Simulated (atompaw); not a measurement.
## Ranking PAW (atompaw) potentials for neptunium (Np)

All share these settings but for the change named:

Np, PAW, made with atompaw 4.2.0.5 (PBEsol, scalar-relativistic). Core [Xe] 4f14 5d10, reference 5f3 6s2 6p6 6d2 7s2 7p0. Waves: 6s (bound); 7s (bound); 6p (bound); 7p (bound, empty); 6d (bound); 6d channel at 1.35 Ry; 5f (bound); 5f channel at -0.25 Ry. Local part: troulliermartins scheme with l = 4 at 0.5 Ry, radius 2.70 bohr. Core correction: smooth core density matched at 2.50 bohr. Augmentation charge: sinc compensation charge, radius 2.60 bohr; PAW radius 2.80 bohr; waves and projectors: bloechl.

Cutoff: the first of the cutoffs (Ry, on a coarse ladder) from which the occupation-weighted sum of valence levels, in a spherical-Bessel basis at the reference potential, stays within 10 and 1 mRy of its value at 400 Ry; the density cutoff is not measured.

The base gives 35 Ry.

Of 6 variants that were run, those that failed, showed a ghost or another fault, or gave nearly equal values are left out.

(1) Rank these variants from softest to hardest (loose cutoff).
A. all radii scaled by about 1.10 (s 2.70, p 3.08, d 3.08, f 1.82 bohr); local potential troulliermartins scheme with l = 4 at 0.5 Ry, radius 2.96 bohr; augmentation sinc compensation charge, radius 2.86 bohr; PAW radius 3.08 bohr; waves and projectors: bloechl; core correction smooth core density matched at 2.74 bohr
B. all radii scaled by about 1.30 (s 3.18, p 3.64, d 3.64, f 2.14 bohr); local potential troulliermartins scheme with l = 4 at 0.5 Ry, radius 3.50 bohr; augmentation sinc compensation charge, radius 3.38 bohr; PAW radius 3.64 bohr; waves and projectors: bloechl; core correction smooth core density matched at 3.24 bohr
C. all radii scaled by about 0.87 (s 2.12, p 2.44, d 2.44, f 1.44 bohr); local potential troulliermartins scheme with l = 4 at 0.5 Ry, radius 2.34 bohr; augmentation sinc compensation charge, radius 2.26 bohr; PAW radius 2.44 bohr; waves and projectors: bloechl; core correction smooth core density matched at 2.18 bohr
D. all radii scaled by about 1.20 (s 2.94, p 3.36, d 3.36, f 1.98 bohr); local potential troulliermartins scheme with l = 4 at 0.5 Ry, radius 3.24 bohr; augmentation sinc compensation charge, radius 3.12 bohr; PAW radius 3.36 bohr; waves and projectors: bloechl; core correction smooth core density matched at 3.00 bohr

## Answers

(1) B (18 Ry), D (25 Ry), A (30 Ry), C (45 Ry).

Run times: 5 timed runs behind this needed 10 s of wall time each, on one thread (processor not recorded).
